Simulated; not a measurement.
The numbers below are computed, except where a source is named.
Problem. Coherent X-ray form factor from a spherical all-electron density. Code: a radial shooting solver on a logarithmic mesh with Libxc functionals. Model: Dirac Kohn-Sham, LDA (Slater exchange, Perdew-Wang correlation), spin-unpolarised, spherical densities, finite nucleus; Fermi nuclear charge, rms radius of each element as measured or else 0.836 A^(1/3) + 0.57 fm.

sin(theta)/lambda (1/angstrom),f0 (electrons)
0.05,105.725
0.1,102.308
0.15,97.648
0.2,92.562
0.25,87.518
0.3,82.702
0.4,73.923
0.5,66.325
0.6,59.879
0.8,49.922
1,42.798
1.25,36.310
1.5,31.304
2,23.471

The species is in the configuration that NIST lists as its ground one. Which atom or ion scatters so?

Solution. The hassium ion Hs+, [Rn] 5f14 6d5 7s2. Extrapolating in s^2 from the first two rows gives f0(0) = 106.9, near the electron count 107; among species with that count, the fall with angle is slower the higher Z, and the table is that of Z = 108; from so few rows the species is fixed only to a neighbour or two.

Run time: the run behind this needed 0.25 s of wall time on one thread (processor not recorded).
